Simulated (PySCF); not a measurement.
Species: C4H3FNOS (doublet state).
Geometry (GFN2-xTB, Å), atoms numbered from 1 in this order:
```
atom  x, y, z in Å
C1     1.7700    0.0084    0.3831
C2     0.6662    0.4462   -0.1988
C3     0.2466    1.7702   -0.3661
N4    -0.1236    2.8444   -0.5244
S5    -0.4926   -0.8375   -0.9352
O6     0.1137   -2.1178   -0.6069
C7    -1.7681   -0.6140    0.2592
F8    -2.6265    0.3848    0.0316
H9     2.4955    0.6669    0.8320
H10    1.9582   -1.0540    0.4199
H11   -2.2340   -1.4949    0.6797
```

The hyperfine couplings belong to this conformer and change with its torsions.

The species is `C=C(C#N)[S@@](=O)[CH]F` [radical].

Theory: UKS B3LYP, pcH-1 on C F H N O S, non-relativistic, mean-field spin-orbit, GIAO (PySCF). Isolated species at its GFN2-xTB geometry (one conformer only). A GFN2-xTB geometry isn't a minimum of the functional, and hyperfine couplings can be far from their values at a DFT geometry. The SCF solution wasn't tested for stability.

(1) Match the computed a_iso(13C) values +207.9, +67.4, -2.7 MHz with the sites C2; C3; C7.

(2) The isotropic 1H couplings are -35.1, +11.0, +5.1 MHz. Assign them to H9; H10; H11.

## Answers

(1) 
| site | a_iso (MHz) | ρ(0) (bohr⁻³) | position | distance from C7 (Å) | spin population | largest \|T\| (MHz) |
| --- | --- | --- | --- | --- | --- | --- |
| C2 | +67.4 | +0.0600 | 2 bonds from C7 | 2.69 | +0.05 | 12.0 |
| C3 | -2.7 | -0.0024 | 3 bonds from C7 | 3.18 | 0.00 | 1.1 |
| C7 | +207.9 | +0.1849 | largest spin population | 0.00 | +0.86 | 152.5 |

(2) 
```json
{"site": "H9", "a_iso (MHz)": "+11.0", "ρ(0) (bohr⁻³)": "+0.0025", "position": "4 bonds from C7", "distance from C7 (Å)": "4.49", "bound to": "C1", "spin population there": "-0.01", "largest |T| (MHz)": "2.2"}
{"site": "H10", "a_iso (MHz)": "+5.1", "ρ(0) (bohr⁻³)": "+0.0011", "position": "4 bonds from C7", "distance from C7 (Å)": "3.76", "bound to": "C1", "spin population there": "-0.01", "largest |T| (MHz)": "3.1"}
{"site": "H11", "a_iso (MHz)": "-35.1", "ρ(0) (bohr⁻³)": "-0.0079", "position": "α, 1 bond from C7", "distance from C7 (Å)": "1.08", "bound to": "C7", "spin population there": "+0.86", "largest |T| (MHz)": "37.2"}
```

ρ(0) is the spin density at the nucleus and T the dipolar tensor; a_iso includes a spin–orbit part. Largest spin populations (Mulliken): C7 (+0.86) and F8 (+0.08). C7 is the only atom above +0.15. The angles at C7 add up to 348.0°, so it is slightly pyramidal.

β density exceeds α density at some nuclei, such as H11 (-0.0079) and C3 (-0.0024), spin density in bohr⁻³. In a single determinant that takes different orbitals for the two spins, that is spin polarisation.

Hardware: one thread of an Arm Neoverse V2, no GPU, shared host with 96 logical CPUs at a one-minute load of 48. Cost: 59 s wall (grids of density and orbitals included), 0.92 GiB resident at most.
